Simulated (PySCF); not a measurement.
C2H8O2Si2, SMILES O[Si@H]1C[SiH2]CO1. Heavy atoms are numbered as in [OH:1][Si@H:2]1[CH2:3][SiH2:4][CH2:5][O:6]1. Hydrogens are named by the atom that carries them.

Coordinates come from a PBE-D3(BJ)/def2-SVP optimisation. The structure was generated by enumeration; whether it is a known compound was not checked. One conformer was computed; it need not be the lowest.

The numbers are results of PBE0/def2-TZVP run with PySCF, not measurements.

ESP charges are fitted to the potential on shells at 1.4 to 2.0 van der Waals radii. Atomic charges (e), one atom of each kind:

| atom | IAO | ESP fit | Mulliken | meta-Löwdin |
|---|---|---|---|---|
| O1 (OH) | -0.79 | -0.70 | -0.53 | -0.74 |
| Si2 (SiH) | 1.31 | 0.79 | 0.56 | 1.17 |
| C3 (CH2) | -0.89 | -0.57 | -0.49 | ? |
| Si4 (SiH2) | 0.73 | 0.37 | 0.18 | 0.58 |
| C5 (CH2) | -0.32 | -0.14 | -0.15 | ? |
| O6 | -0.65 | -0.41 | -0.35 | ? |
| H on O1 | 0.37 | 0.44 | 0.32 | 0.35 |
| H on Si2 | -0.15 | -0.10 | -0.04 | -0.12 |
| H on C3 | 0.17 | 0.16 | 0.15 | ? |
| H on Si4 | -0.12 | -0.10 | -0.02 | ? |
| H on C5 | 0.15 | 0.10 | 0.12 | 0.12 |

### Question
Some entries are withheld; supply them. (The exact figures need the calculation; the answer reports its results.)

### Answer

- C3 (CH2), meta-Löwdin: -0.73
- C5 (CH2), meta-Löwdin: -0.22
- O6, meta-Löwdin: -0.62
- H on C3, meta-Löwdin: 0.15
- H on Si4, meta-Löwdin: -0.09

Computed Mayer and Wiberg (Löwdin basis) orders of the bonds:
| bond | Mayer | Wiberg |
|---|---|---|
| O1–Si2 | 1.21 | 1.65 |
| Si2–C3 | 0.95 | 1.11 |
| C3–Si4 | 0.99 | 1.17 |
| Si4–C5 | 0.98 | 1.10 |
| Si2–O6 | 1.13 | 1.46 |
| C5–O6 | 0.97 | 1.47 |
